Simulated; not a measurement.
Reactions of `C=COC(=O)[SiH3]`.

Computed with an electronic-structure code on PBE0-D4/def2-TZVP structures; ΔE is electronic, products minus reactants. CCSD(T)/CBS is the MP2 limit (def2-TZVPP, def2-QZVPP) plus CCSD(T) − MP2 in def2-TZVPP, frozen cores. This one scheme is used for every species. Each species was taken in one conformer, which may not be the lowest.

Q: Order these by ΔE at CCSD(T)/CBS, lowest first. (An estimate is asked.)
A. `C=COC(=O)[SiH3]` + `[OH][Al]([SH])[SH]` → `[SiH3][O][Al]([SH])[SH]` + `C=COC=O`
B. `C=COC(=O)[SiH3]` + `SS` → `[SiH3]SS` + `C=COC=O`
C. `C=COC(=O)[SiH3]` + `N=C(O)F` → `N=C(F)O[SiH3]` + `C=COC=O`
D. `C=COC(=O)[SiH3]` + `N=C(F)F` → `FC(F)=N[SiH3]` + `C=COC=O`

A: A (-27.1 kcal/mol), C (-16.4 kcal/mol), B (-14.5 kcal/mol), D (-12.5 kcal/mol).

Largest T1 diagnostic: 0.016, for `C=COC(=O)[SiH3]`.

Wall times of runs on species here: CCSD(T)/def2-TZVPP single point (10 runs), 2.1 s to 5.1 min each. They ran on 2 to 4 threads of various Arm Neoverse and Intel Xeon processors (where recorded). Some shared hosts; development build.
